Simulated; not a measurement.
All-electron atom: the magnesium ion Mg2.25+ in [He] 2s2 2p(up 3, down 2.75) (fractional occupations, a model configuration).

Calculated with a radial shooting solver on a logarithmic mesh with Libxc functionals: non-relativistic Kohn-Sham, PBE, spin-polarised, spherical densities, point nucleus.

Energy parts (eV):
| part | energy |
|---|---|
| total | -5400.587 |
| kinetic | 5391.743 |
| electron-nucleus | -12678.853 |
| Hartree | 2313.588 |
| exchange-correlation | -427.066 |

Orbitals (lengths in bohr, moments of r in powers of bohr):
| orbital | occ. | eigenvalue (eV) | <r> |
|---|---|---|---|
| 1s up | 1 | -1286.627 | 0.1309 |
| 1s down | 1 | -1286.339 | 0.1309 |
| 2s up | 1 | -106.9338 | 0.6902 |
| 2s down | 1 | -106.3373 | 0.6913 |
| 2p up | 3 | -74.0993 | 0.6718 |
| 2p down | 2.75 | -73.4671 | 0.6739 |

The highest occupied level is 2p down at -73.467 eV. Spin moment in Bohr magnetons: 0.25.

Run time: the run behind this took 0.06 s of wall time on one thread (processor not recorded).
